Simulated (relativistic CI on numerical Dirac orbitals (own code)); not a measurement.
# Energy levels of Fm LXXX

Computed by Dirac-Coulomb-Breit CI, separate exchange-only KLI orbitals for each configuration, model QED (radiative potential, 1s self-energy scaled to tabulated hydrogen-like ionisation energies), unscaled Slater integrals (own radial code, finite nucleus).

Configuration list (outside the closed core [Ne]): 3s2 3p6 3d3, 3s2 3p5 3d4, 3s 3p6 3d4, 3s2 3p6 3d2 4s, 3s2 3p6 3d2 4p, 3s2 3p6 3d2 4d, 3s2 3p5 3d3 4s, 3s2 3p6 3d2 4f, 3s2 3p5 3d3 4p, 3s2 3p6 3d 4s 4p, 3s 3p6 3d3 4s, 3p6 3d5, 3p5 3d6, 3p5 3d5 4s, 3s2 3p6 3d 4s2, 3s2 3p6 4s2 4p, 3s2 3p6 4s2 4d, 3s2 3p6 3d 4s 4d, 3s2 3p6 4s 4p 4d, 3s2 3p6 4s 4d2, 3s2 3p5 3d 4s2 4d. Double excitations out of closed p, d and f shells are left out; levels of such configurations are missing from the list, as are those of other unlisted configurations, and high levels can miss mixing partners. These lack a partner that the ground configuration has and come out too high: 3s2 3p5 3d3 4p.

The lowest level is 3s2 3p6 3d3 2D_3/2, with 44 % of that term; Hund's rules for 3s2 3p6 3d3 give 4F with J = 3/2, of which the calculation keeps J, while another term leads.

```csv
No.,Configuration,Term,J,E (Ry),%,Landé g,Lifetime (s)
1,3s2 3p6 3d3,2D,3/2,0.0000,44,0.751,
2,3s2 3p6 3d3,4F,5/2,21.2637,77,1.048,3.84e-09
3,3s2 3p6 3d3,4P,3/2,21.9198,38,1.131,4.93e-09
4,3s2 3p6 3d3,2H,9/2,22.1361,51,1.005,
5,3s2 3p6 3d3,2G,7/2,22.3176,51,1.012,7.11e-06
6,3s2 3p6 3d3,4P,1/2,22.5122,55,1.743,1.35e-08
7,3s2 3p6 3d3,2D,5/2,25.3251,54,1.177,6.97e-08
8,3p5 3d4(1S),2P°,3/2,31.8271,20,1.346,2.71e-11
9,3s2 3p6 3d3,4F,7/2,43.4097,74,1.127,2.35e-09
10,3s2 3p6 3d3,4F,9/2,43.8900,47,1.111,3.92e-09
11,3s2 3p6 3d3,4P,3/2,44.6266,40,1.070,2.20e-09
12,3s2 3p6 3d3,2H,11/2,44.7960,100,1.067,1.08e-08
13,3s2 3p6 3d3,2P,1/2,44.9401,55,1.550,3.22e-09
14,3s2 3p6 3d3,4P,5/2,44.9597,46,1.321,3.76e-09
15,3s2 3p6 3d3,2F,7/2,45.9409,73,1.058,8.41e-09
16,3s2 3p6 3d3,2F,5/2,46.1407,49,1.057,6.03e-09
17,3s2 3p6 3d3,2D,3/2,48.5299,86,0.828,5.34e-09
18,3p5 3d4(3P),4D°,5/2,52.3758,30,1.428,2.45e-11
19,3p5 3d4(5D),4P°,1/2,53.2142,27,1.671,1.11e-11
20,3p5 3d4(3P),2D°,3/2,53.2863,25,1.298,3.65e-11
21,3p5 3d4(3F),4F°,9/2,53.3834,26,1.150,3.22e-11
22,3p5 3d4(3F),2F°,7/2,53.4784,27,1.155,2.74e-11
23,3p5 3d4(1G),2H°,11/2,53.6392,31,1.114,5.48e-11
24,3s2 3p5 3d4,2F°,7/2,54.1680,21,1.117,2.03e-11
25,3p5 3d4(3F),2F°,5/2,54.8049,24,1.042,1.52e-11
26,3p5 3d4(3F),4D°,3/2,55.4068,21,1.330,1.61e-11
27,3p5 3d4(3F),2G°,9/2,55.5968,33,1.096,5.71e-11
28,3p5 3d4(3F),4D°,5/2,55.6448,23,1.220,3.52e-11
29,3p5 3d4(1F),2F°,7/2,56.1198,25,1.114,3.40e-11
30,3p5 3d4(5D),4D°,1/2,58.0287,41,0.542,2.05e-13
31,3p5 3d4(1G),2F°,5/2,58.4449,41,0.869,1.84e-13
32,3p5 3d4(1F),2D°,3/2,59.1436,40,0.824,1.66e-13
33,3s2 3p6 3d3,2G,9/2,66.1653,46,1.166,2.13e-09
34,3s2 3p6 3d3,2P,3/2,67.7930,46,1.163,2.08e-09
35,3s2 3p6 3d3,2D,5/2,68.8862,56,1.166,1.94e-09
36,3p5 3d4(5D),6D°,7/2,73.9742,29,1.366,1.20e-11
37,3p5 3d4(5D),6D°,9/2,74.0417,26,1.228,3.20e-11
38,3p5 3d4(3F),4G°,11/2,74.5888,33,1.178,2.92e-11
39,3p5 3d4(5D),4P°,1/2,74.6869,32,1.570,2.73e-11
40,3p5 3d4(5D),4F°,3/2,74.7535,23,1.334,7.70e-12
41,3p5 3d4(3H),4I°,13/2,74.9366,45,1.130,4.00e-11
42,3p5 3d4(5D),6P°,5/2,74.9935,24,1.348,2.29e-11
43,3p5 3d4(1I),2K°,15/2,75.1119,57,1.100,2.69e-05
44,3p5 3d4(3G),4G°,11/2,75.3267,31,1.123,6.05e-11
45,3s2 3p5 3d4,4F°,7/2,75.3638,21,1.055,6.61e-12
```

Energies count from the lowest computed level; ° marks odd parity; lifetimes are radiative, by E1, M1, E2, M2, E3 decay to levels of this space only; some are left blank where a channel outside the calculation adds to the decay or the decay crosses a small, uncertain gap. Percentages are summed over parent terms; the parents shown are those of the largest component, closed shells are left out there.

The mean weight of the leading LS term, summed over parents, in these 45 levels is 41 %, and that of the leading jj configuration (from the same eigenvectors) 100 %, so jj coupling describes them better and the LS labels are nominal.

At this charge energies of transitions that change n are usually good to better than 1 %, and those within a shell (Δn = 0) to a few per cent.

LS names give the leading component of a level, which can be under half, so a name can repeat, a term be missing and a line seem to break the LS rules.

Time and hardware: the run behind this took 1.2 s (wall time) on one thread of Arm Neoverse V2. The host was shared, so the time is rough.
